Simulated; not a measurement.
Results of a calculation; reference values are marked as such.
All-electron atom: Cn in [Rn] 5f14 6d10 7s2 (a chosen configuration; the ground configuration is not known). Level of theory: scalar-relativistic Kohn-Sham, BLYP, spin-polarised, spherical densities, finite nucleus; Fermi nuclear charge, rms radius 6.07 fm (estimated from 0.836 A^(1/3) + 0.57 fm) (a radial shooting solver on a logarithmic mesh with Libxc functionals).

Normalised radial functions P(r) = r R(r), r in bohr:

r               6d
0.0005208   0.0000
0.0008349   0.0000
0.001328    0.0001
0.002112    0.0002
0.003386    0.0006
0.005385    0.0021
0.008564    0.0065
0.01373     0.0198
0.02184     0.0537
0.03473     0.1221
0.05568     0.2034
0.08855     0.1602
0.1408     -0.1269
0.2258     -0.2615
0.3591      0.2236
0.5711      0.3267
0.9156     -0.4824
1.456      -0.8508
2.316      -0.5334
3.713      -0.1779
5.905      -0.0308

6d: eigenvalue -7.943 eV, 3 radial nodes at r = 0.118, 0.302, 0.709 bohr, <r> = 1.76 bohr, 90 % of the charge inside 2.70 bohr.

The run behind this took 3.6 s on one thread (processor not recorded).
